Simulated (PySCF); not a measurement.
**Assigning NMR signals**

Geometry (Å), atoms numbered from 1 in this order:
```xyz
18

C     3.181   -1.336    0.236
C     2.630   -0.481   -0.393
C     1.946    0.570   -1.122
C     0.541    0.744   -0.600
C     0.189    1.859    0.027
Si   -0.628   -0.717   -0.869
C    -2.365   -0.155   -0.402
C    -3.037   -0.651    0.609
F    -2.607   -1.595    1.442
F    -4.269   -0.295    0.979
H     3.675   -2.088    0.776
H     2.514    1.499   -1.019
H     1.914    0.296   -2.181
H     0.876    2.678    0.180
H    -0.806    2.002    0.415
H    -0.234   -1.876   -0.072
H    -0.664   -1.052   -2.302
H    -2.866    0.605   -0.979
```

Computed data (PySCF): coordinates at the GFN2-xTB level, σ from GIAO-PBE0/pcSseg-1. No solvent, no relativistic terms, single conformer, rapidly exchanging positions averaged.

Scale: ¹³C (σ = 186.93 ppm) and ¹H (σ = 31.72 ppm) vs TMS (reference shieldings calculated alike).

**Question.** Assign these signals to the numbered atoms. ¹³C{¹H} NMR (computed): δ 173.5, 149.7, 137.8, 86.0, 79.3, 67.5, 31.8.

**Answer.** 
173.5 → C8, fully substituted alkene carbon
149.7 → C4, fully substituted alkene carbon: the olefinic region
137.8 → C5, terminal =CH2 carbon: the olefinic region
86.0 → C2, alkyne carbon: sp carbons lie upfield of alkene carbons because the cylindrical π system leaves one tensor component strongly shielded
79.3 → C1, terminal alkyne carbon: the triple bond shields along its axis, which puts it between sp3 and sp2 carbons
67.5 → C7, alkene CH
31.8 → C3, allylic sp3 CH2: a saturated carbon with 2 carbon neighbours and no heteroatom attached

**Question.** Assign these signals to the numbered atoms. ¹H NMR (400 MHz, computed): δ 6.21 (br s, 1H), 5.83 (br s, 1H), 4.94 (d, 2H), 4.11 (m, 1H), 3.22 (d, 2H), 1.66 (t, 1H).

**Answer.** 
| δ (ppm) | atoms | environment | reason |
| --- | --- | --- | --- |
| 6.21 | H14 | hydrogen on a terminal =CH2 carbon | a vinylic proton, deshielded by the sp2 carbon and the C=C anisotropy |
| 5.83 | H15 | hydrogen on a terminal =CH2 carbon | – |
| 4.94 | H16/H17 | hydrogen on a silicon bonded to 2 C | – |
| 4.11 | H18 | hydrogen on an alkene CH | olefinic region |
| 3.22 | H12/H13 | hydrogen on an allylic sp3 CH2 | – |
| 1.66 | H11 | hydrogen on a terminal alkyne carbon | it lies on the axis of the triple bond, in its shielding cone |

Splittings by ¹⁹F in the carbon and heteronuclear signals aren't shown, as no couplings were computed. Shifts are as computed. Against solution values, carbons near 30 ppm lie about +3 ppm off and those near 130 ppm about +5 ppm. Of 1309 compounds with measured shifts, 239 miss one by over three times the rms of a fit or turn the order of signals round; such compounds aren't used in these exercises. No couplings were computed; multiplicities are counted from neighbouring protons, with m where these are inequivalent, close in shift, in a saturated or five-membered ring or joined by F or P, and br s for small geminal =CH2 splittings.

The PBE0/pcSseg-1 NMR shielding run behind this (18 atoms in its input) needed 77 s of wall time on one thread of Arm Neoverse N1, with a peak memory of 0.88 GiB. The host was shared with other jobs.
